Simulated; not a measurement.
Geometry optimisation, DFT PBE-D3(BJ), scalar-relativistic, plane waves, PAW.

Input:

```yaml
crystal:
  lattice:
    - [11.518769, 0.0, 0.0]
    - [3.83959, 6.650365, 0.0]
    - [0.0, 0.0, 19.578765]
  atoms:
    - { symbol: H, position: [0.1111111, 0.1666667, 0.0510757] }
    - { symbol: H, position: [0.4444444, 0.1666667, 0.0510757] }
    - { symbol: H, position: [0.7777778, 0.1666667, 0.0510757] }
    - { symbol: H, position: [0.1111111, 0.6666667, 0.0510757] }
    - { symbol: H, position: [0.4444444, 0.6666667, 0.0510757] }
    - { symbol: H, position: [0.7777778, 0.6666667, 0.0510757] }
    - { symbol: Si, position: [0.1111111, 0.1666667, 0.1276894] }
    - { symbol: Si, position: [0.4444444, 0.1666667, 0.1276894] }
    - { symbol: Si, position: [0.7777778, 0.1666667, 0.1276894] }
    - { symbol: Si, position: [0.1111111, 0.6666667, 0.1276894] }
    - { symbol: Si, position: [0.4444444, 0.6666667, 0.1276894] }
    - { symbol: Si, position: [0.7777778, 0.6666667, 0.1276894] }
    - { symbol: Si, position: [-0.1111111, 0.3333333, 0.1677201] }
    - { symbol: Si, position: [0.2222222, 0.3333333, 0.1677201] }
    - { symbol: Si, position: [0.5555556, 0.3333333, 0.1677201] }
    - { symbol: Si, position: [-0.1111111, 0.8333333, 0.1677201] }
    - { symbol: Si, position: [0.2222222, 0.8333333, 0.1677201] }
    - { symbol: Si, position: [0.5555556, 0.8333333, 0.1677201] }
    - { symbol: Si, position: [-0.1111111, 0.3333333, 0.2878124] }
    - { symbol: Si, position: [0.2222222, 0.3333333, 0.2878124] }
    - { symbol: Si, position: [0.5555556, 0.3333333, 0.2878124] }
    - { symbol: Si, position: [-0.1111111, 0.8333333, 0.2878124] }
    - { symbol: Si, position: [0.2222222, 0.8333333, 0.2878124] }
    - { symbol: Si, position: [0.5555556, 0.8333333, 0.2878124] }
    - { symbol: Si, position: [0.0, 0.0, 0.3278432] }
    - { symbol: Si, position: [0.3333333, 0.0, 0.3278432] }
    - { symbol: Si, position: [0.6666667, 0.0, 0.3278432] }
    - { symbol: Si, position: [0.0, 0.5, 0.3278432] }
    - { symbol: Si, position: [0.3333333, 0.5, 0.3278432] }
    - { symbol: Si, position: [0.6666667, 0.5, 0.3278432] }
    - { symbol: Cl, position: [0.3333333, 0.0, 0.4381668] }
    - { symbol: Cl, position: [0.6666667, 0.0, 0.4381668] }
    - { symbol: Cl, position: [0.0, 0.5, 0.4381668] }
    - { symbol: Cl, position: [0.3333333, 0.5, 0.4381668] }
    - { symbol: Cl, position: [0.6666667, 0.5, 0.4381668] }
    - { symbol: Cl, position: [0.4415188, 0.1581898, 0.4223333] }
basis:
  ecutwfc: 420.0
kpoints:
  mp_grid: { grid: [2, 2, 1] }
hamiltonian:
  xc: pbe
  dispersion: d3bj
  pseudopotentials: { kind: paw, paw: { folder: soft_1 } }
scf:
  occupations: { method: fermi_dirac, width: 0.05 }
  lower_state_search: "off"
relax:
  f_tol: 0.03
  max_steps: 60
  adjacent_minimum: "off"
  constraints: [{ sites: [0, 1, 2, 3, 4, 5, 6, 7, 8, 9, 10, 11] }]
```

Run as:

```bash
$ dft run input.yaml --threads 4 --pin off --max-ram 10240MiB --backend cpu --events-out ev --progress --plain --runs-dir out
```

Task: Where does it end, and by what steps?

Result: It converged. Limits of this set-up: thin slab, slab without dipole correction, open-shell adsorbate without spin, a typed lattice constant that wasn't relaxed here. After 23 steps the energy has fallen by 8.533 eV; Cl32 moved furthest, 3.84 Å. Parted: Si27–Cl32 (2.16 → 4.36 Å), Cl31–Cl36 (2.15 → 3.84 Å), Cl32–Cl36 (2.27 → 3.84 Å), Cl34–Cl36 (2.30 → 3.84 Å). Joined: Si25–Cl32 (4.41 → 2.07 Å), Si27–Cl36 (2.91 → 2.07 Å).

```csv
step,energy less start (eV),largest force component (eV/Å),accepted
0,0.0000,4.904,yes
1,-2.2910,2.675,yes
2,-3.5721,1.633,yes
3,-4.2174,0.789,yes
4,-4.6354,0.814,yes
5,-5.0463,0.703,yes
6,-5.3154,0.690,yes
7,-5.4951,0.502,yes
8,-5.6300,0.401,yes
9,-5.7242,0.199,yes
10,-5.8045,0.178,yes
11,-5.9075,0.282,yes
12,-6.0570,0.456,yes
13,-6.2888,0.831,yes
14,-6.6853,1.256,yes
15,-7.1600,1.184,yes
16,-7.5874,0.784,yes
17,-7.8777,0.861,yes
18,-8.0984,0.669,yes
19,-8.2744,0.516,yes
20,-8.4041,0.371,yes
21,-8.4858,0.192,yes
22,-8.5281,0.059,yes
23,-8.5326,0.016,yes
```

```xyz
36
Lattice="11.5188 0.0000 0.0000 3.8396 6.6504 0.0000 0.0000 0.0000 19.5788" Properties=species:S:1:pos:R:3
H 1.920 1.108 1.000
H 5.759 1.108 1.000
H 9.599 1.108 1.000
H 3.840 4.434 1.000
H 7.679 4.434 1.000
H 11.519 4.434 1.000
Si 1.920 1.108 2.500
Si 5.759 1.108 2.500
Si 9.599 1.108 2.500
Si 3.840 4.434 2.500
Si 7.679 4.434 2.500
Si 11.519 4.434 2.500
Si 0.000 2.217 3.261
Si 3.839 2.217 3.261
Si 7.679 2.217 3.261
Si 1.919 5.542 3.262
Si 5.759 5.542 3.261
Si 9.598 5.542 3.261
Si 0.006 2.215 5.609
Si 3.845 2.216 5.609
Si 7.685 2.214 5.608
Si 1.925 5.541 5.609
Si 5.765 5.540 5.609
Si 9.604 5.539 5.608
Si 0.004 -0.001 6.378
Si 3.844 -0.001 6.375
Si 7.683 -0.002 6.376
Si 1.924 3.325 6.376
Si 5.765 3.323 6.376
Si 9.604 3.323 6.376
Cl 3.843 -0.002 8.448
Cl 11.520 -0.004 8.450
Cl 1.926 3.321 8.449
Cl 5.765 3.321 8.448
Cl 9.606 3.323 8.449
Cl 7.681 -0.004 8.449
```

Whether the end is a true minimum wasn't checked by a vibrational analysis.

The run took 3.5 min on 4 threads of Arm Neoverse V1 (shared host), peak memory 3.2 GiB.
